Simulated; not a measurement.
Reactions of `NC(F)(S)C=O`.

Gas-phase electronic energies from the program, PBE0-D4/def2-TZVP geometries. CBS: MP2 limit from def2 TZ/QZ plus the TZ coupled-cluster correction, frozen cores. This one scheme is used for every species, atoms too. Functionals use def2-TZVPP. Open shells (•) are unrestricted, without spin–orbit coupling. Spin–orbit coupling would lower the free atoms: a little for C, F, O, S. Bonds to Ge are less sure, by a few kJ/mol each and by 10 to 20 or more in all where they break to atoms, as the def2 sets lack core-valence functions. Scalar relativity is left out up to krypton. One conformer a species, not always the lowest.

| reaction | r2SCAN-D4 (kJ/mol) | CCSD(T)/CBS(def2) (kJ/mol) |
| --- | --- | --- |
| `NC(F)(S)C=O` + `N#CO` → `N#COC=O` + `NC(F)S` | -6 | -1 |
| `NC(F)(S)C=O` → `N/C(S)=C(\O)F` | 31 | 34 |
| `NC(F)(S)C=O` + H–F → `NC(F)(F)S` + `C=O` | 32 | 44 |
| `NC(F)(S)C=O` → `NC(O)(F)C=S` | 9 | -1 |
| `NC(F)(S)C=O` + CH₄ → `CC(N)(F)C=O` + H₂S | -5 | -16 |
| `NC(F)(S)C=O` → 2 C• + F• + 4 H• + N• + O• + S• | 3845 | 3823 |
| `NC(F)(S)C=O` + H₂ → `NC(F)S` + `C=O` | -10 | -20 |
| `NC(F)(S)C=O` + `[NH2][GeH3]` → `O=C[NH][GeH3]` + `NC(F)S` | -69 | -61 |
| `NC(F)(S)C=O` + H₂ → `NC(S)C=O` + H–F | -55 | -79 |
| `NC(F)(S)C=O` + H₂ → `O=CC(F)S` + NH₃ | -40 | -51 |

Largest T1 diagnostic: 0.017, for `N#COC=O`.

Wall times of runs on species here (2 to 12 atoms): PBE0-D4/def2-TZVPP single point (18 runs), 0.05 to 3.6 s each; CCSD(T)/def2-TZVPP single point (18 runs), 0.1 s to 5.6 min each. They ran on 2 to 4 threads of various AMD EPYC and Arm Neoverse processors (where recorded). Some hosts were shared, and the program was a development build.
